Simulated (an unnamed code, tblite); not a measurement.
Removing an electron: GaMe2(k2-BH4) (C2H10BGa). Charge 0, multiplicity 1. Geometry: r2SCAN-D4/def2-SVP. The unnamed code, gas phase; energy differences of separate SCF runs; the oxidised species was run as a doublet alone.

```xyz
14

Ga    0.127    0.018    0.205
C    -0.959   -0.068    1.827
H    -0.555   -0.809    2.534
H    -2.000   -0.335    1.592
H    -0.960    0.908    2.339
C     2.045    0.277   -0.064
H     2.310    0.193   -1.128
H     2.626   -0.467    0.504
H     2.353    1.274    0.293
B    -1.029   -0.204   -1.672
H    -2.227   -0.369   -1.621
H    -0.458   -0.159   -2.738
H    -0.492   -1.166   -1.002
H    -0.780    0.907   -1.068
```

The xTB rows come from tblite.

| level | −HOMO (eV) | vertical IE (eV) | −LUMO (eV) | HOMO–LUMO gap (eV) |
| --- | --- | --- | --- | --- |
| GFN1-xTB | 11.16 | 13.93 | 4.70 | 6.47 |
| GFN2-xTB | 10.77 | 13.36 | 4.84 | 5.94 |
| HF/def2-TZVP | 11.06 | 9.56 | -2.56 | 13.62 |
| PBE-D4/def2-TZVP | 6.91 | 9.70 | 1.38 | 5.53 |
| PBE0-D4/def2-TZVP | 8.14 | 10.06 | 0.53 | 7.61 |

 Raw xTB energy differences between charge states are shifted by several eV; the methods need an empirical correction for them.

Hardware: 10 runs behind this (inputs of 14 atoms), on 1 to 2 threads of AMD EPYC 7R13. The unnamed code was a development build.
